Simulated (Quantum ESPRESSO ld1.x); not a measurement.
Input (ld1.x (Quantum ESPRESSO 7.5)):

```
 &input
    zed=96.0,
    iswitch=1,
    rel=2,
    dft='SLA-NOC-B88-NOGC',
    config='[Kr] 4d1 5s0 5p0 4f0 5d0',
    rel_dist='average',
    verbosity='high',
    lsmall=.true.,
    prefix='ld1',
    max_out_wfc=37,
    file_charge='ld1.rho',
 /
```

Command: `OMP_NUM_THREADS=1 ld1.x < ld1.in > ld1.out`

It prints:

```
     Program LD1 v.7.5 starts

     --------------------------- All-electron run ----------------------------

     dirac relativistic calculation

     atomic number is 96.00
     dft =SLA-NOC-B88-NOGC   lsd =0 sic =0 latt =0  beta=0.20 tr2=1.0E-14
     Exchange-correlation= SLA-NOC-B88-NOGC
                           (   1   0   1   0   0   0   0)
     mesh =2147 r(mesh) =  99.84828 a.u. xmin = -8.00 dx = 0.00800
     1 Ry =  13.60569312 eV, c = 137.03599908

     n l j   nl                  e(Ry)          e(Ha)          e(eV)
     Spin orbit split results
     1 0 0.5 1S 1( 2.00)   -9707.095830093   -4853.547915046-132071.7669797
     2 0 0.5 2S 1( 2.00)   -2045.479143021   -1022.739571511 -27830.1615094
     2 1 0.5 2P 1( 2.00)   -1983.511600108    -991.755800054 -26987.0501370
     2 1 1.5 2P 1( 4.00)   -1634.135919741    -817.067959870 -22233.5518453
     3 0 0.5 3S 1( 2.00)    -699.980939415    -349.990469708  -9523.7258536
     3 1 0.5 3P 1( 2.00)    -672.844021685    -336.422010842  -9154.5092787
     3 1 1.5 3P 1( 4.00)    -588.749027876    -294.374513938  -8010.3385997
     4 0 0.5 4S 1( 2.00)    -331.886344161    -165.943172080  -4515.5437504
     4 1 0.5 4P 1( 2.00)    -319.795915725    -159.897957862  -4351.0450913
     4 1 1.5 4P 1( 4.00)    -291.405625345    -145.702812673  -3964.7755128
     3 2 1.5 3D 1( 4.00)    -548.241332802    -274.120666401  -7459.2033314
     3 2 2.5 3D 1( 6.00)    -531.414674401    -265.707337200  -7230.2649810
     4 2 1.5 4D 1( 0.40)    -273.606124155    -136.803062077  -3722.6009618
     4 2 2.5 4D 1( 0.60)    -267.866122784    -133.933061392  -3644.5042646
     5 0 0.5 5S 1( 0.00)    -192.661743539     -96.330871769  -2621.2965591
     5 1 0.5 5P 1( 0.00)    -186.765196056     -93.382598028  -2541.0699436
     5 1 1.5 5P 1( 0.00)    -174.032120368     -87.016060184  -2367.8276233
     4 3 2.5 4F 1( 0.00)    -247.615594993    -123.807797496  -3368.9817979
     4 3 3.5 4F 1( 0.00)    -245.758448795    -122.879224397  -3343.7140367
     5 2 1.5 5D 1( 0.00)    -165.363041070     -82.681520535  -2249.8787907
     5 2 2.5 5D 1( 0.00)    -162.709373217     -81.354686608  -2213.7738002
     Averaged results
     1 0     1S 1( 2.00)   -9707.095830093   -4853.547915046-132071.7669797
     2 0     2S 1( 2.00)   -2045.479143021   -1022.739571511 -27830.1615094
     2 1     2P 1( 6.00)   -1750.594479863    -875.297239932 -23818.0512758
     3 0     3S 1( 2.00)    -699.980939415    -349.990469708  -9523.7258536
     3 1     3P 1( 6.00)    -616.780692479    -308.390346239  -8391.7288261
     4 0     4S 1( 2.00)    -331.886344161    -165.943172080  -4515.5437504
     4 1     4P 1( 6.00)    -300.869055472    -150.434527736  -4093.5320390
     3 2     3D 1(10.00)    -538.145337761    -269.072668881  -7321.8403211
     4 2     4D 1( 1.00)    -270.162123332    -135.081061666  -3675.7429435
     5 0     5S 1( 0.00)    -192.661743539     -96.330871769  -2621.2965591
     5 1     5P 1( 0.00)    -178.276478931     -89.138239465  -2425.5750634
     4 3     4F 1( 0.00)    -246.554368594    -123.277184297  -3354.5430772
     5 2     5D 1( 0.00)    -163.770840358     -81.885420179  -2228.2157964

     final scf error:  6.1E-15 reached in  22 iterations

     Etot =  -57121.415689 Ry,  -28560.707845 Ha, -777176.452618 eV

     Ekin =   73337.889265 Ry,   36668.944633 Ha,  997812.815629 eV
     Encl = -139822.098011 Ry,  -69911.049006 Ha,-1902376.557356 eV
     Eh   =   10120.409098 Ry,    5060.204549 Ha,  137695.180469 eV
     Exc  =    -757.616041 Ry,    -378.808021 Ha,  -10307.891359 eV

     normalization and overlap integrals

     s(1S/1S) =  1.000000  <r> =   0.0128  <r2> =    0.0002  r(max) =   0.0075
     LC norm =  0.85868300 + SC norm =  0.14131700 =  1.00000000
     s(1S/2S) = -0.000000
     s(1S/3S) = -0.000000
     s(1S/4S) =  0.000000
     s(1S/5S) = -0.000000
     s(2S/2S) =  1.000000  <r> =   0.0528  <r2> =    0.0034  r(max) =   0.0450
     LC norm =  0.96636537 + SC norm =  0.03363463 =  1.00000000
     s(2S/3S) = -0.000000
     s(2S/4S) = -0.000000
     s(2S/5S) =  0.000000
     s(2P/2P) =  1.000000  <r> =   0.0425  <r2> =    0.0023  r(max) =   0.0327
     LC norm =  0.96627478 + SC norm =  0.03372522 =  1.00000000
     s(2P/3P) =  0.000000
     s(2P/4P) =  0.000000
     s(2P/5P) =  0.000000
     s(2P/2P) =  1.000000  <r> =   0.0533  <r2> =    0.0035  r(max) =   0.0416
     LC norm =  0.97199986 + SC norm =  0.02800014 =  1.00000000
     s(2P/3P) =  0.000000
     s(2P/4P) =  0.000000
     s(2P/5P) =  0.000000
     s(3S/3S) =  1.000000  <r> =   0.1361  <r2> =    0.0213  r(max) =   0.1274
     LC norm =  0.98808206 + SC norm =  0.01191794 =  1.00000000
     s(3S/4S) =  0.000000
     s(3S/5S) =  0.000000
     s(3P/3P) =  1.000000  <r> =   0.1274  <r2> =    0.0190  r(max) =   0.1176
     LC norm =  0.98815452 + SC norm =  0.01184548 =  1.00000000
     s(3P/4P) =  0.000000
     s(3P/5P) =  0.000000
     s(3P/3P) =  1.000000  <r> =   0.1457  <r2> =    0.0246  r(max) =   0.1358
     LC norm =  0.98976939 + SC norm =  0.01023061 =  1.00000000
     s(3P/4P) =  0.000000
     s(3P/5P) =  0.000000
     s(4S/4S) =  1.000000  <r> =   0.2731  <r2> =    0.0842  r(max) =   0.2703
     LC norm =  0.99467617 + SC norm =  0.00532383 =  1.00000000
     s(4S/5S) =  0.000000
     s(4P/4P) =  1.000000  <r> =   0.2679  <r2> =    0.0817  r(max) =   0.2639
     LC norm =  0.99476171 + SC norm =  0.00523829 =  1.00000000
     s(4P/5P) =  0.000000
     s(4P/4P) =  1.000000  <r> =   0.2945  <r2> =    0.0984  r(max) =   0.2928
     LC norm =  0.99529206 + SC norm =  0.00470794 =  1.00000000
     s(4P/5P) =  0.000000
     s(3D/3D) =  1.000000  <r> =   0.1250  <r2> =    0.0183  r(max) =   0.1043
     LC norm =  0.98994275 + SC norm =  0.01005725 =  1.00000000
     s(3D/4D) =  0.000000
     s(3D/5D) =  0.000000
     s(3D/3D) =  1.000000  <r> =   0.1303  <r2> =    0.0197  r(max) =   0.1086
     LC norm =  0.99033281 + SC norm =  0.00966719 =  1.00000000
     s(3D/4D) =  0.000000
     s(3D/5D) =  0.000000
     s(4D/4D) =  1.000000  <r> =   0.2806  <r2> =    0.0903  r(max) =   0.2746
     LC norm =  0.99546897 + SC norm =  0.00453103 =  1.00000000
     s(4D/5D) =  0.000000
     s(4D/4D) =  1.000000  <r> =   0.2877  <r2> =    0.0947  r(max) =   0.2836
     LC norm =  0.99559346 + SC norm =  0.00440654 =  1.00000000
     s(4D/5D) =  0.000000
     s(5S/5S) =  1.000000  <r> =   0.4636  <r2> =    0.2408  r(max) =   0.4808
     LC norm =  0.99705609 + SC norm =  0.00294391 =  1.00000000
     s(5P/5P) =  1.000000  <r> =   0.4623  <r2> =    0.2407  r(max) =   0.4808
     LC norm =  0.99710369 + SC norm =  0.00289631 =  1.00000000
     s(5P/5P) =  1.000000  <r> =   0.4969  <r2> =    0.2777  r(max) =   0.5167
     LC norm =  0.99732990 + SC norm =  0.00267010 =  1.00000000
     s(4F/4F) =  1.000000  <r> =   0.2582  <r2> =    0.0751  r(max) =   0.2267
     LC norm =  0.99593704 + SC norm =  0.00406296 =  1.00000000
     s(4F/4F) =  1.000000  <r> =   0.2614  <r2> =    0.0768  r(max) =   0.2285
     LC norm =  0.99598691 + SC norm =  0.00401309 =  1.00000000
     s(5D/5D) =  1.000000  <r> =   0.4897  <r2> =    0.2720  r(max) =   0.5126
     LC norm =  0.99742272 + SC norm =  0.00257728 =  1.00000000
     s(5D/5D) =  1.000000  <r> =   0.4986  <r2> =    0.2818  r(max) =   0.5208
     LC norm =  0.99747666 + SC norm =  0.00252334 =  1.00000000

     LC charge = 36.23955200 + SC charge =  0.76044800 = 37.00000000

     ------------------------ End of All-electron run ------------------------
```

Run on one thread of a shared host, so times are rough (Intel(R) Xeon(R) Processor @ 2.60GHz): 0.73 s of CPU time, 0.77 s wall, 22 iterations on 2147 mesh points.
